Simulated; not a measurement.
Input (CCSD(T)/STO-3G):

Input:
```yaml
crystal:
  periodic: [false, false, false]
  atoms:
    - {symbol: Cu, position_ang: [-0.00000000, -0.00000000, -1.14569503]}
    - {symbol: Cu, position_ang: [0.00000000, 0.00000000, 1.14569503]}
basis:
  gaussian:
    orbitals: STO-3G
magnetization: {spin_polarized: false}
correlation: {method: ccsd_t, electrons: outside_noble_gas}
```

From its output:

```
cycle 287  -6.06480945 eV  change   -1.2e-4 eV  update   4.5e-3
cycle 288  -6.06453863 eV  change    2.7e-4 eV  update   4.5e-3
cycle 289  -6.06545981 eV  change   -9.2e-4 eV  update   4.5e-3
cycle 290  -6.06695382 eV  change   -1.5e-3 eV  update   4.5e-3
cycle 291  -6.06847865 eV  change   -1.5e-3 eV  update   4.5e-3
cycle 292  -6.06847860 eV  change    5.0e-8 eV  update   4.5e-3
cycle 293  -6.06754683 eV  change    9.3e-4 eV  update   4.5e-3
cycle 294  -6.06785285 eV  change   -3.1e-4 eV  update   4.5e-3
cycle 295  -6.06772042 eV  change    1.3e-4 eV  update   4.5e-3
cycle 296  -6.06747202 eV  change    2.5e-4 eV  update   4.5e-3
cycle 297  -6.06721648 eV  change    2.6e-4 eV  update   4.5e-3
cycle 298  -6.06711185 eV  change    1.0e-4 eV  update   4.5e-3
cycle 299  -6.06759127 eV  change   -4.8e-4 eV  update   4.5e-3
Unfinished report: …
Error: not converged in 300 cycles: update norm 4.504e-3, energy change -1.657e-3 eV, smallest ratio of the change in the update to the step in singles and doubles: 1.5e-2
```

The run crashed.
